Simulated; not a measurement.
The numbers below are computed, except where a source is named.
Species: the tungsten ion W+. Configuration: [Kr] 4d10 4f14 5s2 5p5.5 5d4 6s1 7s0.5 (fractional occupations, a model configuration).

Code: a radial shooting solver on a logarithmic mesh with Libxc functionals. Model: Dirac Kohn-Sham, PBE, spin-unpolarised, spherical densities, finite nucleus; open shells are shared between the two j in proportion to 2j + 1; Fermi nuclear charge, rms radius 5.3658 fm.

Energy parts (hartree):
| part | energy |
|---|---|
| total | -16162.0901 |
| kinetic | 18200.4129 |
| electron-nucleus | -40331.0797 |
| Hartree | 6293.1987 |
| exchange-correlation | -324.6220 |

Orbitals (lengths in bohr, moments of r in powers of bohr; <r^-3> diverges for s and p1/2):
orbital     occ.  eigenvalue (hartree)      <r>  <r^-3>  small-component weight
1s1/2          2             -2549.842  0.01835       -                7.79e-02
2s1/2          2             -440.1998  0.07695       -                1.76e-02
2p1/2          2             -421.0631  0.06365       -                1.77e-02
2p3/2          4             -371.3521  0.07161   16330                1.60e-02
3s1/2          2             -101.7264   0.2006       -                5.81e-03
3p1/2          2             -93.18213   0.1905       -                5.75e-03
3p3/2          4             -82.43286   0.2053    3693                5.26e-03
3d3/2          4             -68.01373   0.1797   638.5                5.14e-03
3d5/2          6             -65.67595   0.1842   543.0                5.01e-03
4s1/2          2             -21.34827   0.4495       -                1.91e-03
4p1/2          2             -17.80082   0.4546       -                1.82e-03
4p3/2          4             -15.31025   0.4878   856.2                1.63e-03
4d3/2          4              -9.47641   0.5047   129.7                1.44e-03
4d5/2          6              -9.01744   0.5161   108.0                1.39e-03
5s1/2          2              -3.34104    1.065       -                4.29e-04
5p1/2    1.83333              -2.28541    1.171       -                3.54e-04
5p3/2    3.66667              -1.91910    1.271   123.7                3.03e-04
4f5/2          6              -1.71926   0.6013   19.67                9.84e-04
4f7/2          8              -1.63685   0.6108   18.73                9.62e-04
5d3/2        1.6              -0.57264    1.829   9.302                1.48e-04
5d5/2        2.4              -0.54080    1.890   7.513                1.38e-04
6s1/2          1              -0.52598    2.838       -                6.44e-05
6p1/2          0              -0.33208    3.509       -                4.19e-05
6p3/2          0              -0.29749    3.819   11.72                3.59e-05
7s1/2        0.5              -0.16446    6.897       -                1.28e-05
6d3/2          0              -0.12487    6.799  0.5714                1.20e-05
6d5/2          0              -0.12287    6.911  0.4876                1.18e-05

The highest occupied level is 7s1/2 at -4.475 eV. The configuration is held as typed, so some empty levels lie below it. The electron density at the nucleus is 1.424e+06 e/bohr^3. The density falls to 0.001 e/bohr^3 at r = 4.22 bohr. Summed over all electrons, <r^2> = 76.30 bohr^2, which gives a Langevin (diamagnetic) susceptibility term of -60.4 x 10^-6 cm^3/mol.

Timing: the run behind this took 0.27 s of wall time on one thread (processor not recorded).
